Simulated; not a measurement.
Molecule: CH₈ClOSi₂, net charge 1, singlet state. It need not be the lowest isomer of its formula. 
Geometry from a B3LYP-D3(BJ)/def2-TZVP optimisation:
```
O
H 1 0.9706
Si 1 1.7920 2 115.63
H 3 1.4654 1 101.64 2 -149.42
H 3 1.4664 4 114.68 1 112.11
H 3 1.4665 4 115.72 5 137.65
Si 1 1.8068 2 114.18 3 -171.38
H 7 1.4654 1 99.21 2 -17.57
C 7 1.8323 8 118.73 1 112.99
H 9 1.0912 7 112.07 8 -173.75
H 9 1.0919 10 109.50 7 -123.69
H 9 1.0930 10 107.31 11 -117.05
Cl 7 2.0172 8 112.03 1 -109.68
```
Charge +1, spin multiplicity 1.

Total electronic energies in hartree. Cores are frozen in the correlated levels unless marked. Spin-orbit coupling is left out. Non-relativistic. CBS marks a two-point X^-3 extrapolation of the correlation energy; Hartree-Fock from the larger set.

```tsv
level	program	energy (Eh)
r2SCAN/def2-TZVPD	unnamed code	-1157.11570
r2SCAN-D4/def2-TZVPD	unnamed code + dftd4	-1157.11848
B3LYP-D3(BJ)/def2-TZVPD	unnamed code + dftd3	[?]
PBE0-D3(BJ)/def2-TZVPD	unnamed code + dftd3	-1156.74293
LC-wPBE-D4/def2-TZVPD	unnamed code + dftd4	[?]
wB97M-V/def2-TZVPD	unnamed code	[?]
CCSD/cc-pV(D+d)Z	unnamed code	-1155.38533
CCSD(T)/cc-pV(D+d)Z	unnamed code	-1155.40290
CCSD(T)/CBS(cc-pV(T+d)Z,cc-pV(Q+d)Z)	unnamed code	-1155.8143
```

Question: Complete the blanks.

Answer: 
- B3LYP-D3(BJ)/def2-TZVPD, energy (Eh): -1157.34835
- LC-wPBE-D4/def2-TZVPD, energy (Eh): -1156.90336
- wB97M-V/def2-TZVPD, energy (Eh): -1157.14239
